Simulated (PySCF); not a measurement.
Removing an electron from `FCCC[AsH2]`

Compound: C3H8AsF.
Z-matrix (Å and degrees, PBE0-D3(BJ)/def2-SVP geometry), rows numbered from 1:
```
F 
C   1  1.3777
C   2  1.5099  1  110.52
C   3  1.5224  2  114.71  1   -65.04
As  4  1.9911  3  114.37  2    66.19
H   2  1.1048  1  108.02  3  -121.64
H   2  1.1031  1  108.05  3   121.44
H   3  1.1037  2  108.39  1    58.80
H   3  1.1045  2  107.35  1   173.14
H   4  1.1010  3  109.44  2  -176.46
H   4  1.1009  3  110.87  2   -58.71
H   5  1.5225  4   96.88  3   -89.31
H   5  1.5297  4   93.73  3   178.12
```

Level: CAM-B3LYP/def2-SVPD (PySCF). Frontier orbitals with their largest atomic shares (Löwdin; up to four atoms above 4 %):

```tsv
orbital	ε (eV)	main atoms
HOMO−3	-11.07	F1 23 %, C2 21 %, C3 17 %, H6 13 %
HOMO−2	-10.52	As5 23 %, H13 14 %, F1 14 %, H12 11 %
HOMO−1	-10.30	As5 29 %, C4 26 %, C3 13 %, H12 9 %
HOMO	-8.36	?
LUMO	1.02	As5 22 %, C4 15 %, C3 10 %, C2 9 %
LUMO+1	1.73	As5 27 %, C2 12 %, H7 11 %, C4 9 %
LUMO+2	1.79	As5 40 %, H12 17 %, H9 6 %, C4 5 %
```

Task: What vertical ionisation energy does ΔSCF give, and how far is −ε(HOMO) from it?

Result: ΔSCF: 9.37 eV (904 kJ/mol; threshold wavelength 132 nm); ⟨S²⟩ of the doublet left behind is 0.753, against 0.75 for a pure doublet. −ε(HOMO) is 8.36 eV, 1.01 eV below it. In exact Kohn–Sham theory the two would be equal; CAM-B3LYP (range-separated hybrid) falls short of its own ΔSCF value by 11 %.

Task: On which atoms does the HOMO lie?

Result: As5 (arsenic bonded to C and 2 H) 64 %, C4 (chain CH2 carbon) 14 %, H13 (hydrogen on arsenic) 8 %, H12 (hydrogen on arsenic) 8 %, so more than half of it is on one atom. The HOMO−1 lies 1.94 eV lower.

Task: With α = 70.7 au, estimate the like-pair dispersion coefficient by London's formula C6 = (3/4)α²I.

Result: I = 0.3442 Eh, so C6 ≈ 1290 au, a rough estimate.

Task: Shift the occupied levels rigidly so that −ε(HOMO) equals the ΔSCF value. What binding energies result?

Result: The shift is +1.01 eV: HOMO 9.37, HOMO−1 11.31, HOMO−2 11.53, HOMO−3 12.08 eV. A rigid shift is only a rough guide to the deeper ionisations.

Task: What kinetic energy would electrons from this vertical process carry with 118.2 nm light (10.49 eV)?

Result: 10.49 − 9.37 = 1.12 eV.

Task: How many of the 10 lowest singlet excitations (vertical TDDFT, same level) lie below the ionisation energy?

Result: All 10; they run from 6.34 to 8.85 eV.

One conformer (not necessarily the lowest) at the PBE0-D3(BJ)/def2-SVP geometry, without solvent, vibrations or thermal averaging. The calculation is non-relativistic, for arsenic too.

The TDDFT CAM-B3LYP/def2-SVPD run behind this (13 atoms in its input) took 53 s on one thread of Arm Neoverse V2, with a peak memory of 0.99 GiB. The host was shared with other jobs.
